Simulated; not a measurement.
**One elementary step**

Start structure (AlH3Cl2O2, singlet), relaxed at PBE0-D4/def2-TZVP:

```tsv
atom	x (Å)	y (Å)	z (Å)
Al1	-0.7147	-0.8014	0.2090
H2	-2.0548	-0.4963	0.9554
Cl3	-0.7179	-1.7986	-1.6598
Cl4	1.0207	-1.1613	1.4186
H5	0.4297	0.7398	-1.3971
O6	-0.0436	0.8901	-0.5624
O7	0.8406	1.6633	0.2352
H8	1.2399	0.9643	0.8011
```

The step: AlH₃Cl₂O₂ ([OH][OH][AlH]([Cl])[Cl]) → AlHCl₂O₂ ([Cl][Al]1([Cl])[O][OH]1) + H₂; bonds formed: Al1–O7, H2–H5; dative contacts that become bonds: Al1–O6; bonds broken: Al1–H2, H5–O6. Computed with an electronic-structure code (basis: def2-TZVPP and def2-QZVPP); correlated methods freeze the cores. Extrapolation: Hartree–Fock as exp(−7.88 √X), correlation as X^−2.97. Energies below are by CCSD(T) at an estimated basis limit (MP2 extrapolated from triple and quadruple zeta, plus CCSD(T) − MP2 in triple zeta).

What are the electronic barrier and the energy of the step, from the start structure to the end structure? (An estimate is asked for; the value comes from the calculation.)

Computed: Barrier 1.075 eV; step energy -0.284 eV (downhill); reverse barrier, their difference, 1.359 eV. Barrier and step energy count from the start structure, the reverse barrier from the end structure.

The saddle point: One imaginary mode of 1153i cm⁻¹.
| pair | start (Å) | saddle (Å) | end (Å) |
| --- | --- | --- | --- |
| Al1–O6 | 1.98 | 1.86 | 1.76 |
| Al1–O7 | 2.91 | 2.84 | 1.90 |
| H2–H5 | 3.64 | 1.06 | 0.75 |
| Al1–H2 | 1.56 | 1.74 | 3.24 |
| H5–O6 | 0.97 | 1.23 | 4.37 |

Zero-point energy (harmonic, PBE0-D4): ZPE is 1.097 eV at the start and 0.959 eV at the saddle, so the barrier goes from 1.075 to 0.937 eV.

First-order rate constant out of the start structure at 298 K by transition-state theory, with harmonic vibrational free energies alone and no tunnelling: ΔA‡ = 0.922 eV, so k = (kB T/h) exp(−ΔA‡/kB T) ≈ 10^-3 s⁻¹ (an order of magnitude at best: rotation, the number of equivalent paths and anharmonicity are left out).

The T1 diagnostic stays at or below 0.013.

Labels in which every atom is bracketed show which atoms are joined, not bond orders.

For scale, one of the runs: CCSD(T)/def2-TZVPP, 230 basis functions, launched by `dft run in.yaml --threads 4 --pin off --events-out ev --progress --plain --max-ram 9574MiB`. The run took 2.2 min on 4 CPU threads of an Intel Xeon (shared host), with 3.7 GiB of host memory at its peak.
